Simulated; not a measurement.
Calculated with an electronic-structure code (gas phase, PBE0-D4/def2-TZVP geometries, no zero-point term in ΔE). CCSD(T)/CBS adds triple-zeta CCSD(T) − MP2 to the extrapolated MP2 energy (def2 sets, frozen cores). DFT in def2-TZVPP. Each species was taken in one conformer, which may not be the lowest.

Reaction (ligand exchange at the Si–C bond): `O[SiH](O)C[SiH](O)Cl` + `O[Si](O)(F)F` → `O[SiH](O)O[Si](O)(F)F` + `C[SiH](O)Cl`

`O[SiH](O)C[SiH](O)Cl`:

```xyz
14

O    -1.937   -0.295   -1.226
Si   -1.095   -0.868    0.052
O     0.198   -1.805   -0.410
C    -0.301    0.488    1.047
Si    1.176    1.236    0.206
O     2.305    0.106   -0.102
Cl    0.477    2.082   -1.566
H    -1.517    0.409   -1.731
H    -2.064   -1.694    0.806
H     0.012   -2.582   -0.940
H    -1.047    1.261    1.258
H     0.038    0.078    2.006
H     1.828    2.336    0.941
H     1.927   -0.753   -0.340
```

`O[Si](O)(F)F`:

Cartesian coordinates in Å:
```
O -0.459 -0.935 -1.098
Si 0.102 -0.055 0.127
O -0.470 1.438 -0.054
F -0.333 -0.639 1.532
F 1.685 -0.092 0.144
H 0.028 -1.714 -1.370
H -0.554 1.998 0.718
```

`O[SiH](O)O[Si](O)(F)F`:

```xyz
12

O    -2.563    0.553   -0.923
Si   -0.963    0.813   -0.864
O    -0.198   -0.184   -1.902
O    -0.368    0.526    0.649
Si    0.820   -0.233    1.389
O     1.788   -0.867    0.247
F     0.269   -1.366    2.337
F     1.629    0.746    2.321
H    -2.877   -0.351   -0.978
H    -0.769    2.240   -1.156
H     0.656   -0.528   -1.622
H     2.575   -1.350    0.503
```

`C[SiH](O)Cl`:

Z-matrix (Å, degrees):
```
C
Si 1 1.852
H 1 1.092 2 110.4
H 1 1.093 2 110.2 3 119.9
H 1 1.093 2 111.1 3 -119.8
O 2 1.636 1 113.3 3 -178.2
Cl 2 2.066 1 107.5 3 60.3
H 2 1.477 1 112.9 3 -58.5
H 6 0.958 2 118.5 1 -65.6
```

| species | r2SCAN energy (Eh) |
| --- | --- |
| `O[SiH](O)C[SiH](O)Cl` | -1307.36379 |
| `O[Si](O)(F)F` | -641.08345 |
| `O[SiH](O)O[Si](O)(F)F` | -1082.38097 |
| `C[SiH](O)Cl` | -866.10703 |

Task: Work out ΔE.

Result: ΔE = (-1082.38097) + (-866.10703) − (-1307.36379) − (-641.08345) = -0.04076 Eh = -1.11 eV. CCSD(T)/CBS gives -1.11 eV.

Largest T1 diagnostic among the species: 0.012.

The D4 term adds +0.08 eV with B3LYP and +0.04 eV with PBE0; it sums over pairs of atoms, weighted by their polarisabilities, and B3LYP, whose exchange is more repulsive, gets the larger term. In def2-TZVPP, CCSD(T) changes the Hartree–Fock value by +0.33 eV (the triples alone add +0.05 eV) and MP2 changes it by +0.36 eV. From PBE to PBE0 (25 % exact exchange), in def2-TZVPP and without D4, ΔE moves by −0.06 eV.

B3LYP here is the variant with VWN-RPA as its local correlation; programs differ in this.

Wall times of runs on species here (7 to 14 atoms): PBE0-D4/def2-TZVPP single point (4 runs), 3.2 to 9.5 s each on 2 threads, plus one NVIDIA H100 GPU for 2 of the runs; PBE0-D4/def2-TZVP relaxation (4 runs), 31 to 84 s each on 2 threads, plus one NVIDIA H100 GPU for 2 of the runs; CCSD(T)/def2-TZVPP single point (4 runs), 26 s to 2.5 min each on 2 threads, plus one NVIDIA H100 GPU for 2 of the runs; PBE0-D4/def2-TZVP vibrational analysis (2 runs), 2.1 to 2.5 min each on 2 threads. The processor was AMD EPYC 7R13 (where recorded). Some hosts and some GPUs were shared with other jobs. The program was a development build.
